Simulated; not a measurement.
One start relaxed at several levels (unnamed code in def2-TZVP with def2 ECPs; no orbitals frozen; the program runs unrestricted): NbH, multiplicity 3.

```xyz
2

Nb    -0.0108    -0.0081    -0.9820
H      0.0108     0.0081     0.9820
```
Charge 0, spin multiplicity 3.

CCSD(T) started from a stationary point reached with PBE0/def2-TZVP with def2 ECPs. Bonds are judged by distance (1.2 times the sum of covalent radii, 1.32 for bridging hydrogen, 1.5 where pieces are held stiffly; atoms across a flat four-ring of two O, N, S or halogen bridges, and doubly bridged s-block atoms, are not joined).

The multiplicity alone is fixed; the levels may sit in different spatial states.

| level | first stationary point | lowering from it (kcal/mol) | final structure | point group | Nb–H bonds (Å) | lowest mode (cm⁻¹) | rough cost (core-s, shared machine) |
|---|---|---|---|---|---|---|---|
| PBE | minimum | 0.0 | same bonds | C∞v | 1.758 | 1748 | 90 |
| r2SCAN | minimum | 0.0 | same bonds | C∞v | 1.752 | 1763 | 200 |
| B3LYP (VWN5) | minimum | 0.0 | same bonds | C∞v | 1.757 | 1758 | 100 |
| PBE0 | minimum | 0.0 | same bonds | C∞v | 1.754 | 1768 | 90 |
| CCSD(T) | minimum | 0.0 | same bonds | C∞v | 1.770 | 1748 | 300 (from a pre-relaxed start) |

Spin–orbit coupling is left out, which matters for heavy atoms.
PBE: At this level the state lies 14.0 kcal/mol above the end found at multiplicity 5.
PBE: <S²> is 2.81 against 2.00 for a pure state, so the energy is that of a mixture of spin states.
r2SCAN, PBE0: At this level the state lies 16.3 kcal/mol above the end found at multiplicity 5.
r2SCAN: <S²> is 2.96 against 2.00 for a pure state, so the energy is that of a mixture of spin states.
B3LYP (VWN5): At this level the state lies 11.4 kcal/mol above the end found at multiplicity 5.
B3LYP (VWN5): <S²> is 2.73 against 2.00 for a pure state, so the energy is that of a mixture of spin states.
PBE0: <S²> is 2.82 against 2.00 for a pure state, so the energy is that of a mixture of spin states.
CCSD(T): At this level the state lies 13.2 kcal/mol above the end found at multiplicity 5.
CCSD(T): <S²> of the reference determinant is 3.01 against 2.00 for a pure state, so the energy is that of a mixture of spin states.
CCSD(T): Frozen orbitals beyond the core potentials: 0.
CCSD(T): The T1 diagnostic is 0.046, a warning sign for a single-reference method.
